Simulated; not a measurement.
Values are calculated unless marked as measured or tabulated.
Fe V, 22 electrons, occupied as [Ar] 3d3.75 4f0.25 (fractional occupations, a model configuration). Code: a radial shooting solver on a logarithmic mesh with Libxc functionals. Model: scalar-relativistic Kohn-Sham, BLYP, spin-unpolarised, spherical densities, finite nucleus; Fermi nuclear charge, rms radius 3.7377 fm.

Normalised radial functions P(r) = r R(r), r in bohr:

r	1s	2s	2p
0.003883	0.9563	0.2912	0.0085
0.005097	1.2102	0.3681	0.0141
0.006744	1.5264	0.4633	0.0238
0.008852	1.8874	0.5709	0.0393
0.01171	2.3069	0.6936	0.0656
0.0155	2.7532	0.8189	0.1083
0.02034	3.1725	0.9258	0.1740
0.02691	3.5247	0.9915	0.2783
0.03533	3.7077	0.9713	0.4289
0.04674	3.6427	0.8127	0.6482
0.06185	3.2619	0.4657	0.9389
0.08118	2.6086	-0.0682	1.2768
0.1074	1.7728	-0.7689	1.6351
0.141	0.9998	-1.4545	1.9092
0.1865	0.4251	-1.9415	2.0023
0.2468	0.1271	-2.0031	1.8187
0.324	0.0253	-1.6268	1.3918
0.4286	0.0027	-0.9979	0.8424
0.5626	0.0001	-0.4525	0.3923
0.7444	0.0000	-0.1340	0.1242
0.985	0.0000	-0.0237	0.0246
1.293	0.0000	-0.0024	0.0029
1.711	0.0000	-0.0001	0.0001
2.245	0.0000	0.0000	0.0000
2.971	0.0000	0.0000	0.0000
3.931	0.0000	0.0000	0.0000
5.16	0.0000	0.0000	0.0000
6.827	0.0000	0.0000	0.0000
8.961	0.0000	0.0000	0.0000
11.86	0.0000	0.0000	0.0000

1s: eigenvalue -7066.2 eV, 0 radial nodes, <r> = 0.0585 bohr, 90 % of the charge inside 0.104 bohr. 2s: eigenvalue -885.98 eV, 1 radial node at r = 0.0788 bohr, <r> = 0.267 bohr, 90 % of the charge inside 0.414 bohr. 2p: eigenvalue -764.83 eV, 0 radial nodes, <r> = 0.236 bohr, 90 % of the charge inside 0.386 bohr.

The run behind this needed 0.11 s of wall time on one thread (processor not recorded).
